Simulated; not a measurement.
The numbers below are computed, except where a source is named.
Initial-state core-level shifts of the actinium ion Ac+ when its valence configuration changes from [Rn] 7s2. Code: a radial shooting solver on a logarithmic mesh with Libxc functionals. Model: scalar-relativistic Kohn-Sham, PBE, spin-polarised, spherical densities, point nucleus; open shells are filled with parallel spins first (spin-orbit coupling, left out, can overturn this in heavy ions). Shifts are changes of the shell-averaged eigenvalues in eV (positive: less bound).

valence          2s      3s      4f      6s
6d1 7s1      +1.440  +1.429  +1.418  +1.370
5f1 7s1      +4.522  +4.743  +4.732  +3.463
7s1 7p1      -1.212  -1.216  -1.216  -1.178
5f2          +6.706  +7.054  +7.052  +5.183
6d0.5 7s1.5  +0.716  +0.711  +0.705  +0.677
6d2          +2.723  +2.704  +2.684  +2.613

Run times: 7 timed runs behind this took 0.43 to 0.57 s of wall time each (median 0.47 s), on one thread (processor not recorded).
